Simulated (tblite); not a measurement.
Species: C₆H₁₆BOP.
Geometry (GFN2-xTB, Å), atoms numbered from 1 in this order:
```xyz
25
C6H16BOP angstrom
C     -1.5648   -1.0827    2.0183
C     -1.0355    0.1278    1.9260
B     -0.6545    0.8459    0.5516
C     -0.1247    2.3662    0.6704
P     -2.0531    0.6237   -0.8662
O     -0.0139   -0.0128   -0.4779
C      1.2670   -0.5940   -0.3722
C      2.2075    0.0450   -1.3958
C      1.1613   -2.1040   -0.5860
H     -1.7891   -1.5668    2.9572
H     -1.7988   -1.6567    1.1314
H     -0.8254    0.6557    2.8503
H     -0.8306    2.9917    1.2135
H      0.0446    2.8263   -0.3023
H      0.8180    2.4064    1.2139
H     -3.3688    1.0688   -1.1105
H     -2.2718   -0.7039   -1.1220
H     -1.5258    0.9990   -2.0748
H      1.6515   -0.4049    0.6395
H      2.2451    1.1206   -1.2424
H      3.2105   -0.3612   -1.2968
H      1.8445   -0.1501   -2.4027
H      2.1412   -2.5671   -0.5080
H      0.5060   -2.5369    0.1658
H      0.7488   -2.3119   -1.5710
```

Computed values, GFN2-xTB/tblite, gas phase, harmonic and unscaled. This tight-binding method is rough: wavenumbers can miss measured ones by several per cent, in bad cases by 10 to 20. Modes of hydrogen on phosphorus can be 10 to 20 % off. One conformer, not necessarily the lowest. The optimisation stopped once no atom felt more than 0.01 eV/Å.

Lowest wavenumbers of the output (negative numbers stand for imaginary wavenumbers):
```
mode    cm-1
  1     -31.5
  2     -22.9
  3      57.8
  4     103.2
  5     141.7
  6     151.2
  7     180.8
  8     187.0
  9     188.7
 10     219.4
```

Q: Is this structure a minimum?

A: Not by this Hessian. 2 modes are imaginary beyond 20i (32i and 23i cm⁻¹), so at this level the point lies at or near a saddle of order 2. The curvature is small, so loose convergence or finite differences may be the whole cause.

Q: Which atoms move in the imaginary modes?

A: 32i: C9 (methyl carbon) 15 %, C8 (methyl carbon) 14 %, O6 (boron-bound oxygen) 13 %; 23i: C8 (methyl carbon) 23 %, C9 (methyl carbon) 17 %. These are shares of the mass-weighted motion.

Q: What is the remedy?

A: Step along such a mode in both directions, optimise again with tighter thresholds and repeat the frequencies. The zero-point energy of this point (129.0 kcal/mol) counts the 67 real modes alone, and thermal corrections from it aren't those of a minimum.

Run time: the GFN2-xTB harmonic vibrations run behind this (25 atoms in its input) took 1 s on one thread of Arm Neoverse V2, with a peak memory of 0.18 GiB. The host was shared, so the time is rough.
